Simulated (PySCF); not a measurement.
Method used: PySCF 2.14.0, delta-SCF UKS SCAN, pcX-2 on the ionised atom, pcseg-1 elsewhere, spin-free X2C. Geometries: PBE0-D3(BJ)/def2-SVP; isolated species, one conformer each. Values against the vacuum level.

Question: Rank by computed C 1s binding energy, lowest first.
A. C4 in `[CH3:1][N:2]([CH3:3])[CH:4]=[S:5]`
B. C3 in `[CH:1]#[C:2][CH2:3][CH2:4][CH2:5][C:6]#[N:7]`
C. C8 in `[CH2:1]1[CH2:2][CH2:3][C@H:4]2[NH:5][CH2:6][CH2:7][C@H:8]2[CH2:9]1`

Answer: C (290.11 eV), B (291.90 eV), A (292.31 eV).

From the lowest up, the atoms are bonded to: 3 C and H (290.11); 2 C and 2 H (291.90); N, S (double bond) and H (292.31).

Question: Order these sites by rising N 1s binding energy.
A. Nitrogen in `C1CC[C@H]2NCC[C@H]2C1`
B. Nitrogen in `CN(C)C=S`
C. Nitrogen in `C#CCCCC#N`

Answer: A (404.19 eV), C (405.06 eV), B (406.17 eV).

From the lowest up, the atoms are bonded to: 2 C and H (404.19); C (triple bond) (405.06); 3 C (406.17).

Cost: 3 timed runs behind this (inputs of 12 to 24 atoms) took 39 s to 2.7 min of wall time each, on one thread of Arm Neoverse V1 or Arm Neoverse V2 (where recorded). Some hosts were shared, so the times are rough.
